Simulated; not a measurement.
Reaction (redistribution): `CO[CH2][AlH2]` + `F[SiH]1[CH2][GeH2]1` → `CO[CH2][AlH][F]` + `[CH2]1[SiH2][GeH2]1`

Calculated with an electronic-structure code (gas phase, PBE0-D4/def2-TZVP geometries, no zero-point term in ΔE). CBS: MP2 limit from def2 TZ/QZ plus the TZ coupled-cluster correction, frozen cores. For Ge outer-core shells are correlated without core-valence functions, which leaves a few kJ/mol of doubt a bond. Scalar relativity is left out up to krypton. One conformer a species, not always the lowest.

```csv
species,HF/CBS(def2) energy (Eh)
`CO[CH2][AlH2]`,-396.63312
`F[SiH]1[CH2][GeH2]1`,-2504.66949
`CO[CH2][AlH][F]`,-495.63070
`[CH2]1[SiH2][GeH2]1`,-2405.69307
```

**Question.** Work out ΔE.

**Answer.** ΔE = (-495.63070) + (-2405.69307) − (-396.63312) − (-2504.66949) = -0.02116 Eh = -55.6 kJ/mol. CCSD(T)/CBS gives -69.8 kJ/mol.

Largest T1 diagnostic among the species: 0.012.

In def2-TZVPP, CCSD(T) changes the Hartree–Fock value by −14.5 kJ/mol (the triples alone add −1.9 kJ/mol) and MP2 changes it by −16.5 kJ/mol.

Wall times of runs on species here (9 to 11 atoms): PBE0-D4/def2-TZVPP single point (4 runs), 2.5 to 4.2 s each; PBE0-D4/def2-TZVP vibrational analysis (2 runs), 2 to 3.2 min each. They ran on 2 to 4 threads of Arm Neoverse V1 or Arm Neoverse V2 (where recorded). Some hosts were shared with other jobs. The program was a development build.
